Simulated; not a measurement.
Reactions of C4H10F2InN (`CC(C)(C)[NH][In]([F])[F]`).

Gas-phase electronic energies from the program, PBE0-D4/def2-TZVP geometries. CCSD(T)/CBS adds triple-zeta CCSD(T) − MP2 to the extrapolated MP2 energy (def2 sets, frozen cores). This one scheme is used for every species. Functionals use def2-TZVPP. Elements past krypton have def2 core potentials. For Ge, I, In outer-core shells are correlated without core-valence functions, which leaves a few kJ/mol of doubt a bond. Scalar relativity is left out up to krypton. Each species was taken in one conformer, which may not be the lowest.

| reaction | r2SCAN-D4 (kJ/mol) | CCSD(T)/def2-SVP (kJ/mol) | CCSD(T)/CBS(def2) (kJ/mol) |
| --- | --- | --- | --- |
| `CC(C)(C)[NH][In]([F])[F]` + `BNCC` → `BN(CC)C(C)(C)C` + `[NH2][In]([F])[F]` | 18 | 24 | 15 |
| `CC(C)(C)[NH][In]([F])[F]` + CH₃SH → `C[S][In]([F])[F]` + `CC(C)(C)N` | -74 | -61 | -64 |
| `CC(C)(C)[NH][In]([F])[F]` + HI → `[F][In]([F])[I]` + `CC(C)(C)N` | -124 | -118 | -119 |
| `CC(C)(C)[NH][In]([F])[F]` + `[OH][Ge][F]` → `CC(C)(C)[O][Ge][F]` + `[NH2][In]([F])[F]` | 6 | 7 | 12 |
| `CC(C)(C)[NH][In]([F])[F]` + `N=C=O` → `O=C=[N][In]([F])[F]` + `CC(C)(C)N` | -24 | -30 | -25 |
| `CC(C)(C)[NH][In]([F])[F]` + H₂ → `[F][InH][F]` + `CC(C)(C)N` | -18 | -15 | -8 |
| `CC(C)(C)[NH][In]([F])[F]` + H₂S → `[F][In]([F])[SH]` + `CC(C)(C)N` | -77 | -66 | -66 |

Largest T1 diagnostic: 0.018, for `N=C=O`.

Wall-clock times of runs on species here: PBE0-D4/def2-TZVP vibrational analysis (15 runs), 0.15 s to 5.1 min each. They ran on 2 to 4 threads of various Arm Neoverse and Intel Xeon processors (where recorded), plus one NVIDIA H100 GPU for one of the runs. Some shared hosts and GPUs; development build.
